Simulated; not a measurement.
Reactions of CH4F2Ge (`[CH3][GeH]([F])[F]`).

Gas-phase electronic energies from the program, PBE0-D4/def2-TZVP geometries. CCSD(T)/CBS adds triple-zeta CCSD(T) − MP2 to the extrapolated MP2 energy (def2 sets, frozen cores). This one scheme is used for every species. DFT in def2-TZVPP. B3LYP here is the variant with VWN-RPA as its local correlation; programs differ in this. Open shells (•) are unrestricted, without spin–orbit coupling. Elements past krypton have def2 core potentials. For Br, Ge, Nb outer-core shells are correlated without core-valence functions, which leaves a few kJ/mol of doubt a bond. Scalar relativity is left out up to krypton. One conformer a species, not always the lowest.

| reaction | B3LYP-D4 (kJ/mol) | MP2/CBS(def2) (kJ/mol) | HF/CBS(def2) (kJ/mol) | B2PLYP (kJ/mol) | CCSD(T)/CBS(def2) (kJ/mol) |
| --- | --- | --- | --- | --- | --- |
| `[CH3][GeH]([F])[F]` + HBr → `[CH3][GeH]([F])[Br]` + H–F | -11 | -23 | -1 | -8 | -17 |
| `[CH3][GeH]([F])[F]` + `[CH3][Nb](=[NH])([NH2])[F]` → `C[N]=[Nb]([CH3])([NH2])[F]` + `[F][GeH2][F]` | 56 | 58 | 58 | 56 | 64 |
| `[CH3][GeH]([F])[F]` + `[OH]`• → `[CH3][Ge]([F])[F]`• + H₂O | -149 | -168 | -65 | -146 | -144 |
| `[CH3][GeH]([F])[F]` → `[F][Ge][F]` + CH₄ | 8 | 40 | 33 | 19 | 33 |
| `[CH3][GeH]([F])[F]` + HCl → `[F][GeH]([F])[Cl]` + CH₄ | -77 | -72 | -85 | -77 | -69 |
| `[CH3][GeH]([F])[F]` + `C[SiH2]N[SiH3]` → `C[SiH2]N(C)[SiH3]` + `[F][GeH2][F]` | 87 | 97 | 93 | 93 | 94 |
| `[CH3][GeH]([F])[F]` + `BC([SiH3])[SiH2]F` → `[CH3][GeH]([F])[SiH2]F` + `BC(F)[SiH3]` | 202 | 241 | 227 | 215 | 223 |
| `[CH3][GeH]([F])[F]` → F₂ + `[CH3][GeH]` | 821 | 900 | 897 | 847 | 853 |
| `[CH3][GeH]([F])[F]` + `CCO` → `CC[O][GeH]([CH3])[F]` + H–F | 29 | 17 | 42 | 32 | 21 |
| `[CH3][GeH]([F])[F]` + `F[C](F)F`• → `[CH3][Ge]([F])[F]`• + `FC(F)F` | -99 | -97 | -71 | -96 | -93 |

Largest T1 diagnostic: 0.020, for `[CH3][Nb](=[NH])([NH2])[F]`.

Wall-clock times of runs on species here (2 to 16 atoms): PBE0-D4/def2-TZVPP single point (25 runs), 0.15 to 20 s each on 2 to 4 threads, plus one NVIDIA H100 GPU for 3 of the runs; PBE0-D4/def2-TZVP vibrational analysis (23 runs), 0.8 s to 3.1 min each on 2 to 4 threads, plus one NVIDIA H100 GPU for 2 of the runs. They ran on various AMD EPYC, Arm Neoverse and Intel Xeon processors (where recorded). Some hosts and some GPUs were shared, so the times are rough. The program was a development build.
